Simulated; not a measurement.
A set of 12 reactions (group exchange), with CCSD(T)/CBS values in kJ/mol:

```
                                                                 reaction     ΔE
      `C[S][Ga]([Cl])[Cl]` + `CC(C)N` → `[NH2][Ga]([Cl])[Cl]` + `CSC(C)C`   18.0
 `CN1C=C1` + `[CH2]1O[SiH2][AlH]1` → `[CH3][Al]1[CH2]O[SiH2]1` + `C1=CN1`  -67.0
        `N[CH]([SiH3])[GeH3]` + `C=CCO` → `C=CC[SiH3]` + `N[CH](O)[GeH3]`   -1.7
                        `PBSP` + `[AlH2][SiH3]` → `[AlH2][SiH2]P` + `PBS`  -19.6
           `OC/C(F)=C/Cl` + `[AlH2][Cl]` → `O[CH2][AlH][Cl]` + `F/C=C/Cl`    9.9
        `[SiH3][S][AlH][SH]` + `CC(N)S` → `[AlH2][S][SiH3]` + `CC(N)(S)S`  159.7
                                `CB(C)O` + `COB(F)F` → `CCOB(F)F` + `CBO`   32.7
                              `CBC=O` + `BS[SiH3]` → `BS[SiH2]BC` + `C=O`   13.2
                    `N[SiH2]C[SeH]` + `C1CO1` → `[SeH]C1CO1` + `C[SiH2]N`    4.0
`O[Si@H](F)N[Si@H](O)Cl` + `[SiH3]I` → `O[SiH](F)[SiH2]I` + `N[SiH](O)Cl`   93.3
                 `C[O][Ge][OH]` + `C=C(N)Cl` → `C[O][Ge][Cl]` + `C=C(N)O`  -48.0
                       `B[SiH](B)O` + `O[SiH3]` → `B[SiH2]O` + `B[SiH2]O`    8.7
```

Isolated molecules relaxed with PBE0-D4/def2-TZVP; ΔE leaves out vibrations. CBS: MP2 limit from def2 TZ/QZ plus the TZ coupled-cluster correction, frozen cores. This one scheme is used for every species. Double bonds are as drawn, so ΔE can hold a change between cis and trans. DFT in def2-TZVPP. B3LYP here is the variant with VWN-RPA as its local correlation; programs differ in this. def2 core potentials past Kr. For Ga, Ge, I, Se outer-core shells are correlated without core-valence functions, which leaves a few kJ/mol of doubt a bond. Scalar relativity is left out up to krypton. One conformer a species, not always the lowest.

(1) Give the mean, mean absolute and largest difference (level minus CCSD(T)/CBS, kJ/mol) for: PBE-D4, r2SCAN-D4, PBE0-D4, B3LYP-D4, ωB97M-V, B2PLYP, PBE, r2SCAN, PBE0, B3LYP, SCS-MP2/def2-TZVPP, MP2/def2-QZVPP, SCS-MP2/def2-QZVPP, MP2/CBS(def2). (An estimate is asked.)

The largest T1 diagnostic in the set is 0.016, for `PBSP` (customary mark 0.02).

CCSD(T)/CBS is a level of theory with its own doubt, and the functionals carry their triple-zeta basis error, so these figures describe this set and don't rank the functionals.

## Answers

(1) The calculation gave: 
```csv
level,mean,mean absolute,largest
PBE-D4,-3.0,5.7,-21.9
r2SCAN-D4,-0.7,4.2,-8.9
PBE0-D4,-1.9,4.4,-13.5
B3LYP-D4,-0.4,3.3,-10.4
ωB97M-V,-0.2,2.8,-8.6
B2PLYP,0.5,2.9,7.0
PBE,-3.0,6.2,-23.1
r2SCAN,-0.7,4.6,-8.9
PBE0,-1.9,5.0,-13.8
B3LYP,-0.3,5.2,-11.1
SCS-MP2/def2-TZVPP,1.8,3.4,9.6
MP2/def2-QZVPP,0.9,2.2,6.5
SCS-MP2/def2-QZVPP,1.4,3.0,7.4
MP2/CBS(def2),0.6,1.9,-4.7
```

Wall-clock times of runs on species here (4 to 15 atoms): PBE-D4/def2-TZVPP single point (47 runs), 0.4 to 8 s each on 2 to 4 threads, plus one NVIDIA H100 GPU for one of the runs; r2SCAN-D4/def2-TZVPP single point (47 runs), 0.75 to 10 s each on 2 to 4 threads, plus one NVIDIA H100 GPU for one of the runs; MP2/def2-QZVPP single point (43 runs), 4.3 to 50 s each on 2 to 4 threads, plus one NVIDIA H100 GPU for one of the runs; PBE0-D4/def2-TZVP vibrational analysis (38 runs), 2.9 s to 6.1 min each on 2 to 4 threads. They ran on various AMD EPYC, Arm Neoverse and Intel Xeon processors (where recorded). Some hosts and some GPUs were shared, so the times are rough. The program was a development build.
